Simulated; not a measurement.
Fractional charge and spin in the 7s shell of mendelevium: the spin-up occupation runs from 0 to 1 and the spin-down occupation from 0 to 1; the fullest corner is Md, [Rn] 5f(up 6.5, down 6.5) 7s(up 1, down 1). Calculated with a radial shooting solver on a logarithmic mesh with Libxc functionals: scalar-relativistic Kohn-Sham, PBE, spin-polarised, spherical densities, finite nucleus; Fermi nuclear charge, rms radius of each element as measured or else 0.836 A^(1/3) + 0.57 fm. Energy (eV) above the fullest corner. The planes named below are the two flat planes that join the four corners, with an edge along up + down = one added electron.

| down \ up | 0 | 0.25 | 0.5 | 0.75 | 1 |
|---|---|---|---|---|---|
| 0 | 19.541 | 15.741 | 12.324 | 9.283 | 6.608 |
| 0.25 | 15.741 | 12.376 | 9.379 | 6.746 | 4.466 |
| 0.5 | 12.324 | 9.379 | 6.790 | 4.553 | 2.656 |
| 0.75 | 9.283 | 6.746 | 4.553 | 2.698 | 1.171 |
| 1 | 6.608 | 4.466 | 2.656 | 1.171 | 0.000 |

Corners above the fullest one (they belong to Md+ and the next ion): (up 1, down 0) 6.608 eV, (up 0, down 1) 6.608 eV, (up 0, down 0) 19.541 eV. With half an added electron in each spin the energy lies 0.183 eV from the planes, and with half an added electron in spin up alone -0.751 eV. The planes are only a guide here: the flat-plane condition holds for ground states with one frontier orbital, while other shells are open and held unpolarised.

Cost: 15 timed runs behind this took 0.46 to 0.49 s of wall time each (median 0.48 s), on one thread (processor not recorded).
